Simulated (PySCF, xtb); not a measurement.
C5H5Cl, SMILES CC#C/C=C\Cl.

GFN2-xTB run with xtb at its own geometry gives an orbital gap of 3.69 eV and a dipole moment of 1.76 D.

Geometry optimised at PBE0-D3(BJ)/def2-SVP. The structure was generated by enumeration; whether it is a known compound was not checked.

Q: What does CAM-B3LYP/def2-TZVP (PySCF) give? (Estimate from the structure and the level; the computed values follow.)

A: gap 8.01 eV (levels -7.90 and 0.12 eV), dipole 1.30 D.
